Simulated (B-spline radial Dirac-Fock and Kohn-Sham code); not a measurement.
X-ray form factors of dubnium in several charge states

Calculated with a B-spline atomic structure program, using Dirac-Fock orbitals of the configuration average with a finite nucleus.

Configurations: Db⁷⁵⁺ [Ar] 3d10 4s2; Db⁷⁶⁺ [Ar] 3d10 4s1; Db⁷⁷⁺ [Ar] 3d10; Db⁷⁸⁺ [Ar] 3d9; Db⁸⁰⁺ [Ar] 3d7; Db⁸³⁺ [Ar] 3d4. The first column is f₀ of Db⁷⁵⁺, the others are differences from it.

```csv
s (Å⁻¹),Db⁷⁵⁺,Δ Db⁷⁶⁺,Δ Db⁷⁷⁺,Δ Db⁷⁸⁺,Δ Db⁸⁰⁺,Δ Db⁸³⁺
0,30.000,-1.000,-2.000,-3.000,-5.000,-8.000
0.05,29.992,-0.999,-1.998,-2.997,-4.997,-7.996
0.1,29.968,-0.995,-1.991,-2.990,-4.987,-7.984
0.15,29.929,-0.990,-1.980,-2.977,-4.971,-7.963
0.2,29.874,-0.982,-1.964,-2.959,-4.949,-7.935
0.25,29.803,-0.972,-1.944,-2.936,-4.920,-7.898
0.3,29.718,-0.959,-1.919,-2.908,-4.885,-7.854
0.35,29.617,-0.945,-1.891,-2.875,-4.845,-7.802
0.4,29.501,-0.929,-1.858,-2.838,-4.798,-7.742
0.45,29.371,-0.910,-1.822,-2.796,-4.747,-7.676
0.5,29.227,-0.890,-1.782,-2.750,-4.689,-7.602
0.6,28.898,-0.845,-1.692,-2.647,-4.560,-7.435
0.7,28.518,-0.794,-1.591,-2.530,-4.412,-7.244
0.8,28.090,-0.739,-1.481,-2.402,-4.249,-7.031
0.9,27.618,-0.680,-1.363,-2.264,-4.073,-6.800
1,27.108,-0.618,-1.240,-2.120,-3.887,-6.553
1.1,26.563,-0.555,-1.114,-1.971,-3.692,-6.294
1.2,25.988,-0.492,-0.988,-1.820,-3.493,-6.025
1.4,24.769,-0.369,-0.743,-1.522,-3.090,-5.472
1.6,23.486,-0.257,-0.519,-1.240,-2.696,-4.915
```
